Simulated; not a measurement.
A set of 12 reactions (ligand exchange), with CCSD(T)/CBS values in kJ/mol:

```json
{"reaction": "`C=[CH][In]([CH3])[F]` + HCl → `C=[CH][In]([CH3])[Cl]` + H–F", "ΔE": "-57.7"}
{"reaction": "`C[B](F)[GeH2][Cl]` + NH₃ → `[NH2][GeH2][Cl]` + `CBF`", "ΔE": "-23.4"}
{"reaction": "`[CH3][V](=[O])([F])[F]` + HCl → `[CH3][V](=[O])([F])[Cl]` + H–F", "ΔE": "-0.8"}
{"reaction": "`[SiH3][O][Cd][SH]` + H₂S → `[SH][Cd][SH]` + `O[SiH3]`", "ΔE": "-63.1"}
{"reaction": "`[SiH3]CCCl` + `OB(F)O[SiH3]` → `FB(O[SiH3])O[SiH3]` + `CCCl`", "ΔE": "-93.7"}
{"reaction": "`[OH][Zr]([OH])([Br])[Br]` + HCl → `[OH][Zr]([OH])([Cl])[Br]` + HBr", "ΔE": "3.8"}
{"reaction": "`[OH][Ga]([F])[CH2]Br` + `CNC` → `C[N](C)[Ga]([OH])[F]` + `CBr`", "ΔE": "-49.6"}
{"reaction": "`[CH3][Nb]([NH2])(=[O])[F]` + HCl → `[NH2][Nb](=[O])([F])[Cl]` + CH₄", "ΔE": "-179.4"}
{"reaction": "`COCBCl` + HBr → `ClBBr` + `COC`", "ΔE": "-81.7"}
{"reaction": "`N[SiH2][SiH](N)F` + H₂S → `N[SiH2][SiH](F)S` + NH₃", "ΔE": "-3.3"}
{"reaction": "`S[SiH2][O][GeH3]` + `[OH][AlH2]` → `[AlH2][O][SiH2]S` + `[OH][GeH3]`", "ΔE": "-2.1"}
{"reaction": "`[SiH3][O][Al]([Cl])[O][SiH3]` + H–F → `[F][Al]([O][SiH3])[O][SiH3]` + HCl", "ΔE": "-18.0"}
```

Computed with an electronic-structure code on PBE0-D4/def2-TZVP structures; ΔE is electronic, products minus reactants. CBS: MP2 limit from def2 TZ/QZ plus the TZ coupled-cluster correction, frozen cores. This one scheme is used for every species. DFT in def2-TZVPP. B3LYP here is the variant with VWN-RPA as its local correlation; programs differ in this. Elements past krypton have def2 core potentials. For Br, Cd, Ga, Ge, In, Nb, V, Zr outer-core shells are correlated without core-valence functions, which leaves a few kJ/mol of doubt a bond. Scalar relativity is left out up to krypton. Each species was taken in one conformer, which may not be the lowest.

(1) Give the mean, mean absolute and largest difference (level minus CCSD(T)/CBS, kJ/mol) for: r2SCAN-D4, B3LYP-D4, ωB97M-V, B2PLYP, PBE, PBE0, HF/def2-TZVPP, MP2/def2-TZVPP, SCS-MP2/def2-TZVPP, HF/def2-QZVPP, MP2/def2-QZVPP, SCS-MP2/def2-QZVPP, HF/CBS(def2), CCSD/CBS(def2). (Best estimate.)

The largest T1 diagnostic in the set is 0.031, for `[CH3][V](=[O])([F])[Cl]` (customary mark 0.02).

CCSD(T)/CBS is a level of theory with its own doubt, and the functionals carry their triple-zeta basis error, so these figures describe this set and don't rank the functionals.

Answers

(1) The calculation gave: 
```
             level  mean  mean absolute  largest
         r2SCAN-D4   0.3            3.9     13.1
          B3LYP-D4   0.5            3.6     11.4
           ωB97M-V   1.8            3.1     13.1
            B2PLYP  -1.5            4.4     -9.9
               PBE   2.5            6.6     14.9
              PBE0   0.6            4.3      9.5
     HF/def2-TZVPP  -3.8            9.4    -22.9
    MP2/def2-TZVPP  -4.1            5.0    -19.0
SCS-MP2/def2-TZVPP  -2.9            5.1    -10.8
     HF/def2-QZVPP  -3.9           10.1    -24.5
    MP2/def2-QZVPP  -4.5            5.1    -21.3
SCS-MP2/def2-QZVPP  -3.4            4.8    -10.8
      HF/CBS(def2)  -3.9           10.2    -24.8
    CCSD/CBS(def2)   0.2            1.7      4.1
```

Wall times of runs on species here (2 to 13 atoms): PBE0-D4/def2-TZVPP single point (39 runs), 0.15 to 6.5 s each on 2 to 4 threads, plus one NVIDIA H100 GPU for one of the runs; B3LYP-D4/def2-TZVPP single point (39 runs), 0.25 to 10 s each on 2 to 4 threads, plus one NVIDIA H100 GPU for one of the runs; wB97M-V/def2-TZVPP single point (39 runs), 0.55 to 25 s each on 2 to 4 threads, plus one NVIDIA H100 GPU for one of the runs; CCSD(T)/def2-QZVPP single point (9 runs), 0.75 to 30 s each on 2 to 4 threads, plus one NVIDIA H100 GPU for one of the runs; PBE0-D4/def2-TZVP relaxation (39 runs), 0.6 s to 4.1 min each on 2 to 4 threads, plus one NVIDIA H100 GPU for one of the runs; PBE0-D4/def2-TZVP vibrational analysis (36 runs), 1.2 s to 5 min each on 2 to 4 threads. They ran on various AMD EPYC, Arm Neoverse and Intel Xeon processors (where recorded). Some hosts and some GPUs were shared, and the program was a development build.
